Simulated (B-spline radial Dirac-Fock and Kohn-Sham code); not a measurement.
Levels of muonic ²⁴⁴Cm

Nucleus: ²⁴⁴Cm, Fermi distribution (skin thickness 2.3 fm), rms radius 5.8429 fm (measured, Angeli and Marinova 2013).

Input of the calculation (task.json; shells as n, l, electrons):

```json
{"items": [{
  "Z": 96,
  "q": 0,
  "cfg": [[1, 0, 2], [2, 0, 2], [2, 1, 6], [3, 0, 2], [3, 1, 6], [3, 2, 10], [4, 0, 2], [4, 1, 6], [4, 2, 10], [4, 3, 14], [5, 0, 2], [5, 1, 6], [5, 2, 10], [5, 3, 7], [6, 0, 2], [6, 1, 6], [6, 2, 1], [7, 0, 2]],
  "A": 244,
  "rrms": 5.8429,
  "do": "muonic",
  "nuclei": [[244, 244.062751, 5.8429, "measured", "fermi"]]
}]}
```

Command: `python xray2_run.py task.json out`

Calculated with a radial finite-basis atomic code, using the Dirac equation of a negative muon with reduced mass in the field of a spherical finite nucleus, with the Uehling potential to all orders; nuclear polarisation, deformation, hyperfine structure, self-energy, higher-order vacuum polarisation, relativistic recoil and electron screening are left out. For strongly deformed nuclei the low levels mix with nuclear rotations, which this model lacks.

| level | binding (keV) | point nucleus, no QED (keV) | vacuum polarisation (keV) | ⟨r⟩ (fm) |
| --- | --- | --- | --- | --- |
| 1s1/2 | 12920 | 30250 | 79.088 | 7.8 |
| 2s1/2 | 4655 | 7853 | 25.354 | 21.9 |
| 2p1/2 | 6435 | 7853 | 43.586 | 13.6 |
| 2p3/2 | 6182 | 6691 | 40.425 | 14.3 |
| 3s1/2 | 2330 | 3353 | 10.330 | 44.1 |
| 3p1/2 | 2886 | 3353 | 15.017 | 33.2 |
| 3p3/2 | 2822 | 3006 | 14.373 | 34.0 |
| 3d3/2 | 3006 | 3006 | 16.112 | 26.3 |
| 3d5/2 | 2928 | 2920 | 14.883 | 27.4 |
| 4d3/2 | 1684 | 1686 | 7.055 | 53.3 |
| 4d5/2 | 1652 | 1650 | 6.609 | 54.6 |
| 4f5/2 | 1655 | 1650 | 5.921 | 46.4 |
| 4f7/2 | 1638 | 1632 | 5.698 | 47.2 |
| 5f5/2 | 1059 | 1056 | 3.018 | 81.6 |
| 5f7/2 | 1050 | 1047 | 2.910 | 82.5 |
| 5g7/2 | 1049 | 1047 | 2.550 | 71.9 |
| 5g9/2 | 1044 | 1042 | 2.499 | 72.5 |
| 6g7/2 | 728.8 | 727.3 | 1.424 | 115.3 |
| 6g9/2 | 725.7 | 724.3 | 1.397 | 116.0 |
| 6h9/2 | 725.5 | 724.3 | 1.206 | 102.7 |
| 6h11/2 | 723.5 | 722.3 | 1.191 | 103.2 |

Q: By how much does the finite nuclear size lower the 1s binding energy?

A: By 17410 keV, 57.56 % of the point-nucleus value (point value plus vacuum polarisation less the binding energy). The 1s orbit has ⟨r⟩ = 7.8 fm.
